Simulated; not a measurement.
```yaml
crystal:
  periodic: [false, false, false]
  atoms:
    - {symbol: C, position_ang: [-0.261314, -1.719813, 0.191650]}
    - {symbol: C, position_ang: [0.199252, -0.286074, -0.071816]}
    - {symbol: C, position_ang: [1.726709, -0.245995, -0.120786]}
    - {symbol: C, position_ang: [-0.362730, 0.189770, -1.402710]}
    - {symbol: N, position_ang: [-0.277433, 0.583219, 0.996666]}
    - {symbol: Al, position_ang: [-1.324747, 2.009296, 1.077826]}
    - {symbol: H, position_ang: [0.097750, -2.400492, -0.584844]}
    - {symbol: H, position_ang: [-1.351992, -1.769623, 0.220790]}
    - {symbol: H, position_ang: [0.119912, -2.076010, 1.153022]}
    - {symbol: H, position_ang: [2.074372, 0.770522, -0.317562]}
    - {symbol: H, position_ang: [2.115680, -0.904437, -0.902041]}
    - {symbol: H, position_ang: [2.151024, -0.570380, 0.833774]}
    - {symbol: H, position_ang: [-0.045756, 1.212874, -1.621043]}
    - {symbol: H, position_ang: [-0.013664, -0.452924, -2.213488]}
    - {symbol: H, position_ang: [-1.455607, 0.167616, -1.399506]}
    - {symbol: H, position_ang: [0.092236, 0.274864, 1.887993]}
    - {symbol: H, position_ang: [-1.528470, 2.594405, 2.536877]}
    - {symbol: H, position_ang: [-1.992622, 2.634383, -0.213004]}
basis:
  gaussian: {orbitals: aug-cc-pVTZ}
magnetization: {spin_polarized: true, initial_magnetization: 2}
hamiltonian: {xc: {name: BLYP}}
```

```sh
$ dft run in.yaml --threads 4 --pin off --events-out ev --progress --plain --max-ram 11315MiB
```

It prints (some lines left out):

```
Functional definition: BLYP
2113 factors; their error is unknown
mean field evaluation 1: about -12376.8706 eV, gradient 9.6e1 eV
mean field evaluation 2: about -11647.6716 eV, gradient 3.0e2 eV
mean field evaluation 4: about -12408.3974 eV, gradient 5.1e1 eV
mean field evaluation 8: about -12425.2991 eV, gradient 1.1e1 eV
mean field evaluation 16: about -12425.9862 eV, gradient 5.2e0 eV
mean field evaluation 32: about -12421.2533 eV, gradient 1.5e1 eV
mean field evaluation 64: about -12426.0940 eV, gradient 2.2e-5 eV
mean field -12426.09417965 eV, -456.6505383931 hartree, gradient 1.8e-5 eV, S^2 2.003930; 8 other end points of the search recorded, 0 dependent functions left out
reference -12426.09472351 eV, -456.6505583793 hartree; 29, 27 occupied and 527, 529 virtual orbitals, 2113 factors
Total energy: -12426.09472351 eV, -456.6505583793 hartree
```

Run time 3 min (4 threads of an Arm Neoverse V1 on a shared host); peak host memory 5.3 GiB.
